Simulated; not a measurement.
Ideal-gas functions of `NC(=O)[SiH2]F` at 800 K and 1 bar, from a frequency run at PBE0-D4/def2-TZVP.

Molar mass 93.13 g/mol, point group Cs (symmetry number 1), electronic degeneracy 1, moments of inertia 68.594, 180.347, 242.89 u Å². Harmonic wavenumbers (cm⁻¹, unscaled): 83, 111, 305, 342, 365, 424, 619, 676, 709, 743, 844, 899, 950, 1091, 1344, 1619, 1743, 2262, 2274, 3580, 3727.

Use S(trans) = R[1.5 ln M + 2.5 ln T − 1.1517]; rotational temperatures θ = 24.2544 K / I; S(rot) = R[ln(√π/σ · √(T³/θAθBθC)) + 1.5]; for each mode x = 1.438777 ν̃/T, S = R[x/(eˣ − 1) − ln(1 − e⁻ˣ)] and H = RT x/(eˣ − 1); 1 cm⁻¹ = 0.0119627 kJ/mol; R = 8.31446 J/(mol·K).

Problem. By hand: the entropy, in J/(mol·K).

Solution. Translation 185.9. Rotation: θ = 0.3536, 0.1345, 0.0999 K, giving 122.8. Vibration, mode by mode: 24.14, 21.73, 13.41, 12.49, 11.96, 10.77, 7.84, 7.18, 6.84, 6.50, 5.60, 5.17, 4.80, 3.93, 2.74, 1.86, 1.56, 0.73, 0.72, 0.10, 0.08, in all 150.1. Electronic 0.0. Sum 458.8 J/(mol·K).

Problem. By hand: H − E and G − E in kJ/mol, counted from the electronic energy.

Solution. Zero-point energy ½ × 24710 × 0.0119627 = 147.8; thermal vibration 59.5; translation, rotation and pV give 4 RT = 26.6. H − E = 233.9 kJ/mol, and G − E = 233.9 − 800 × 458.8/1000 = -133.1 kJ/mol.

Vibration gives 33 % of the entropy, 45.9 J/(mol·K) of it from the modes under 150 cm⁻¹: soft modes count most, and the harmonic formula is weakest for them. The sum counts one conformer and one mirror image; others add a mixing term.

Wall times of runs on this molecule (9 atoms): PBE0-D4/def2-TZVP relaxation, 50 s; PBE0-D4/def2-TZVP vibrational analysis, 3.2 min. They ran on 2 threads of Arm Neoverse V1. The hosts were shared, so the times are rough. The program was a development build.
